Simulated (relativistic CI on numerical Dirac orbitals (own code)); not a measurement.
**Electric-dipole lines of Hs³⁸⁺**

Calculated at this level of theory: Dirac-Coulomb-Breit CI, orbitals from a KLI potential per configuration, model QED, unscaled Slater integrals (own radial code, finite nucleus).

CI space (outside the closed core [Kr] 4d10 4f14): 5s²5p⁶5d², 5s²5p⁶5d5f, 5s²5p⁵5d³, 5s²5p⁶5d5g, 5s²5p⁶5d6s, 5s²5p⁵5d²5f, 5s5p⁶5d³, 5s²5p⁶5f6s, 5s²5p⁶5d6p, 5s²5p⁵5d²5g, 5s5p⁶5d²5f, 5s²5p⁶5f², 5s²5p⁵5f³, 5s²5p⁶6s², 5s²5p⁵5f6s². Double excitations out of closed p, d and f shells are left out; levels of such configurations are missing from the list, as are those of other unlisted configurations, and high levels can miss mixing partners. These lack a partner that the ground configuration has and come out too high: 5s²5p⁵5d²5g, 5s5p⁶5d²5f.

```csv
λ vac (nm),Lower,Upper,A (s⁻¹),gf,Branching (%)
3.3132,5s²5p⁶5d² ³F2 [1],5s²5p⁵5d³ ³D°1 [112],8.54e+12,4.22e+00,70.6
3.3188,5s²5p⁶5d² ³F3 [3],5s²5p⁵5d³ ¹G°4 [169],2.29e+12,3.40e+00,22.0
3.3426,5s²5p⁶5d² ³P2 [4],5s²5p⁵5d³ ¹F°3 [172],2.16e+12,2.53e+00,23.8
3.3435,5s²5p⁶5d² ³P2 [4],5s²5p⁵5d³ ³S°1 [170],7.42e+12,3.73e+00,71.0
3.3499,5s²5p⁶5d² ³F3 [3],5s²5p⁵5d³ ³F°3 [161],2.92e+12,3.44e+00,45.3
3.3544,5s²5p⁶5d² ¹G4 [6],5s²5p⁵5d³ ¹F°3 [172],5.95e+12,7.03e+00,65.7
3.3585,5s²5p⁶5d² ¹G4 [6],5s²5p⁵5d³ ¹G°4 [169],8.14e+12,1.24e+01,78.0
3.3587,5s²5p⁶5d² ³P1 [5],5s²5p⁵5d³ ³D°2 [168],5.77e+12,4.88e+00,65.2
3.3734,5s²5p⁶5d² ³F3 [3],5s²5p⁵5d³ ³D°2 [157],5.57e+12,4.75e+00,82.7
3.3783,5s²5p⁶5d² ³P2 [4],5s²5p⁵5d³ ³F°3 [161],2.67e+12,3.20e+00,41.5
3.4403,5s²5p⁶5d² ³F2 [1],5s²5p⁵5d³ ³F°2 [108],6.07e+12,5.39e+00,99.8
3.4839,5s²5p⁶5d² ³F3 [3],5s²5p⁵5d³ ³H°4 [131],1.70e+12,2.79e+00,84.5
3.5097,5s²5p⁶5d² ³F3 [3],5s²5p⁵5d³ ⁵G°3 [124],1.61e+12,2.08e+00,70.1
3.5206,5s²5p⁶5d² ¹G4 [6],5s²5p⁵5d³ ³I°5 [134],2.02e+12,4.12e+00,99.8
4.9659,5s²5p⁶5d² ³F2 [1],5s²5p⁶5d5f ¹F°3 [76],1.38e+12,3.57e+00,46.0
5.0366,5s²5p⁶5d² ³F2 [1],5s²5p⁶5d5f ³G°3 [74],3.42e+12,9.11e+00,82.0
5.1216,5s²5p⁶5d² ³P0 [2],5s²5p⁶5d5f ³D°1 [75],2.49e+12,2.94e+00,73.0
5.1393,5s²5p⁶5d² ³F3 [3],5s²5p⁶5d5f ³G°4 [90],2.78e+12,9.91e+00,69.2
5.1482,5s²5p⁶5d² ³F3 [3],5s²5p⁵5d³ ³D°3 [89],1.38e+12,3.84e+00,37.7
5.1744,5s²5p⁶5d² ¹G4 [6],5s²5p⁶5d5f ³G°5 [93],3.47e+12,1.53e+01,95.6
5.1758,5s²5p⁶5d² ³P2 [4],5s²5p⁶5d5f ³D°2 [92],2.21e+12,4.45e+00,61.2
5.2008,5s²5p⁵5d³ ³F°3 [13],5s²5p⁵5d²5f ³F4 [152],2.41e+12,8.81e+00,92.4
5.2023,5s²5p⁵5d³ ⁵D°1 [11],5s²5p⁵5d²5f ³F2 [147],1.79e+12,3.62e+00,75.4
5.2054,5s²5p⁶5d² ³P1 [5],5s²5p⁶5d5f ³D°1 [91],2.29e+12,2.80e+00,68.1
5.2088,5s²5p⁵5d³ ³D°2 [10],5s²5p⁵5d²5f ³D3 [145],1.43e+12,4.07e+00,70.2
5.2156,5s²5p⁶5d² ³P2 [4],5s²5p⁵5d³ ³D°3 [89],1.92e+12,5.49e+00,52.4
5.2352,5s²5p⁶5d² ¹G4 [6],5s²5p⁶5d5f ³G°4 [90],1.19e+12,4.41e+00,29.7
5.3207,5s²5p⁶5d² ³F2 [1],5s²5p⁶5d5f ³F°2 [61],2.07e+12,4.39e+00,95.4
5.6609,5s²5p⁶5d² ³F4 [7],5s²5p⁶5d5f ¹H°5 [99],2.31e+12,1.22e+01,87.7
5.6860,5s²5p⁶5d² ³F3 [3],5s²5p⁶5d5f ¹F°3 [76],8.68e+11,2.95e+00,28.9
5.7111,5s²5p⁶5d² ¹D2 [8],5s²5p⁶5d5f ¹F°3 [100],2.53e+12,8.68e+00,97.8
5.7506,5s²5p⁶5d² ¹S0 [9],5s²5p⁶5d5f ¹P°1 [101],2.43e+12,3.61e+00,97.3
5.7521,5s²5p⁶5d² ³P1 [5],5s²5p⁶5d5f ³P°2 [78],1.18e+12,2.92e+00,55.4
5.7542,5s²5p⁶5d² ¹D2 [8],5s²5p⁶5d5f ³P°2 [98],2.11e+12,5.23e+00,95.9
5.7610,5s²5p⁶5d² ³F4 [7],5s²5p⁶5d5f ³F°4 [96],2.55e+12,1.14e+01,97.1
5.7819,5s²5p⁶5d² ¹D2 [8],5s²5p⁶5d5f ³P°1 [97],2.28e+12,3.42e+00,85.5
5.7951,5s²5p⁶5d² ³F3 [3],5s²5p⁶5d5f ³G°4 [73],6.79e+11,3.08e+00,34.8
5.8561,5s²5p⁶5d² ³F4 [7],5s²5p⁵5d³ ³D°3 [95],1.80e+12,6.48e+00,78.4
5.8938,5s²5p⁶5d² ³F3 [3],5s²5p⁵5d³ ³D°2 [69],1.21e+12,3.16e+00,63.8
5.9129,5s²5p⁶5d² ³P2 [4],5s²5p⁶5d5f ³F°3 [72],6.20e+11,2.27e+00,33.2
5.9173,5s²5p⁶5d² ¹G4 [6],5s²5p⁶5d5f ³G°4 [73],1.27e+12,6.01e+00,65.2
5.9904,5s²5p⁶5d² ¹G4 [6],5s²5p⁶5d5f ³H°5 [71],5.57e+11,3.29e+00,100.0
6.0100,5s²5p⁶5d² ³F2 [1],5s²5p⁵5d³ ³D°1 [34],1.14e+12,1.85e+00,78.2
6.1280,5s²5p⁶5d² ³F2 [1],5s²5p⁵5d³ ³F°2 [33],8.08e+11,2.27e+00,99.0
6.2571,5s²5p⁶5d² ³F2 [1],5s²5p⁵5d³ ³G°3 [31],4.48e+11,1.84e+00,97.6
```

Terms are leading LS components. Brackets give the number of a level in order of energy, since labels repeat. The list gives strong lines, with weight on those to low levels, without lines whose two gauges differ by over a factor of 2.5, among the lowest 200 of 1637 levels, so that lines to higher ones, which can be the strongest, are missing. Levels whose partners in the same complex of configurations lie outside the list can be far off, and so can their lines. Rates are taken at the computed energies, electric ones in the length gauge.

At this charge energies of transitions that change n are usually good to better than 1 %, and those within a shell (Δn = 0) to a few per cent. Terms inside the open d or f shell come out 10 to 20 % too wide with unscaled integrals.

LS names give the leading component of a level, which can be under half, so a name can repeat, a term be missing and a line seem to break the LS rules.

Cost: the run behind this took 2.9 s on one thread of Arm Neoverse N1. The host was shared with other jobs, which can slow a run.
